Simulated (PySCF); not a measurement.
# Static response to an electric field

Compound: Co(CHO)(CO)4, C₅HCoO₅ (singlet state).
Cartesian coordinates in Å at the PBE0-D3(BJ)/def2-SVP level; atoms count from 1:
```
atom  x, y, z in Å
Co1   -0.024   -0.045   -0.296
C2     0.224    0.215    1.662
O3    -0.322   -0.403    2.522
H4     0.947    1.032    1.928
C5    -0.231   -0.203   -2.082
O6    -0.365   -0.299   -3.207
C7     1.747   -0.262   -0.319
O8     2.879   -0.403   -0.317
C9    -0.777    1.567   -0.191
O10   -1.261    2.597   -0.115
C11   -1.035   -1.485    0.102
O12   -1.668   -2.392    0.363
```

Level: B3LYP/def2-SVPD (PySCF), static field, nuclei fixed, core orbitals frozen in the response. The polarisability tensor in these axes (au):

```
x    98.93   0.77   0.46
y     0.77  98.75   0.70
z     0.46   0.70 116.02
```

**Question.** Diagonalise the tensor; give its mean and Δα, where Δα² is half the sum of the squared differences of the eigenvalues.

**Answer.** Principal values 98.06, 99.58 and 116.06 au; mean 104.57 au = 15.50 Å³ = 17.24 × 10⁻⁴⁰ C²·m²/J; Δα = 17.29 au (17 % of the mean).

**Question.** What is the dipole moment, and where does it point?

**Answer.** (0.73, 0.79, -1.74) D, 2.05 D in size, pointing from the negative to the positive side. Measured along this direction, the outermost atoms are O3 at the negative end and O6 at the positive end.

**Question.** Rayleigh depolarisation ratio (linearly polarised light, static tensor)?

**Answer.** ρ = 3Δα²/(45ᾱ² + 4Δα²) = 896.5/(492026 + 1195.3) = 0.00182.

**Question.** Along which axes do the principal values lie, and how far do the nuclei extend along each?

**Answer.** Largest value along (0.03, 0.04, 1.00), where the nuclei span 5.72 Å; middle along (0.75, 0.66, -0.05), 4.76 Å; least along (-0.66, 0.75, -0.01), 4.98 Å. The strongest response lies along the longest span, while the other two are in reverse order.

**Question.** What are the principal values of the traceless quadrupole moment, Θ = ½Σq(3rr − r²1), about the centre of nuclear charge?

**Answer.** -7.79, 1.41, 6.38 D·Å. The values depend on the origin, since the dipole doesn't vanish. The electronic extent ⟨r²⟩ about the same centre is 1757 bohr², a root-mean-square distance of 2.24 Å for the 98 electrons.

**Question.** Find the Langevin capture rate constant for O2+ (31.990 u) meeting this molecule (199.916 u), k = 2.342 × 10⁻⁹ cm³/s × √(α in Å³ / reduced mass in u).

**Answer.** The reduced mass is 27.58 u, so k = 1.76 × 10⁻⁹ cm³/s. The formula leaves out the permanent dipole, which adds to the capture rate.

**Question.** Sum over states: ᾱ = Σ f/ω², ω in Eh. What share falls to these 15 lowest TDDFT singlets (eV, f)? 3.44, 0.0013; 3.91, 0.0003; 4.04, 0.0040; 4.10, 0.0001; 4.14, 0.0027; 4.29, 0.0069; 4.47, 0.0015; 4.49, 0.0021; 4.59, 0.0033; 4.67, 0.0240; 4.73, 0.0056; 4.76, 0.0038; 4.77, 0.0313; 4.85, 0.0038; 4.93, 0.0001.

**Answer.** They add up to 3.19 au, 3.1 % of the 104.57 au; the largest single term is 1.02 au, from the state at 4.77 eV. Terms in order: 0.08, 0.02, 0.18, 0.01, 0.11, 0.28, 0.06, 0.08, 0.12, 0.82, 0.19, 0.12, 1.02, 0.12, 0.00 au. Higher excitations give the rest. The strengths listed sum to 0.091.

Geometry: PBE0-D3(BJ)/def2-SVP; no solvent, vibrations or thermal averaging.

These values come from a run that also computed excited states. Time: 1.8 min (with the writing of density and orbital grids); peak memory 1.3 GiB. Hardware: an Arm Neoverse V1 with one thread, shared host with 64 logical CPUs at a one-minute load of 18.
